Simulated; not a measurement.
Values are calculated unless marked as measured or tabulated.
Rn II, 85 electrons, occupied as [Hg] 6p5. Level of theory: scalar-relativistic Kohn-Sham, r2SCAN, spin-unpolarised, spherical densities, finite nucleus; meta-GGA in the generalised Kohn-Sham scheme; Fermi nuclear charge, rms radius 5.6915 fm (a radial shooting solver on a logarithmic mesh with Libxc functionals).

Normalised radial functions P(r) = r R(r), r in bohr:

r              5d
0.00124    0.0000
0.001941   0.0001
0.003062   0.0003
0.004793   0.0010
0.007502   0.0034
0.01184    0.0108
0.01853    0.0324
0.029      0.0877
0.04575    0.2054
0.07161    0.3605
0.1121     0.3722
0.1768    -0.0418
0.2768    -0.5632
0.4332    -0.2213
0.6835     0.8128
1.07       1.0579
1.674      0.5016
2.642      0.0957
4.135      0.0062
6.472      0.0001

5d: eigenvalue -56.779 eV, 2 radial nodes at r = 0.171, 0.480 bohr, <r> = 1.07 bohr, 90 % of the charge inside 1.59 bohr.

The calculation behind this took 0.19 s (wall time) on one thread (processor not recorded).
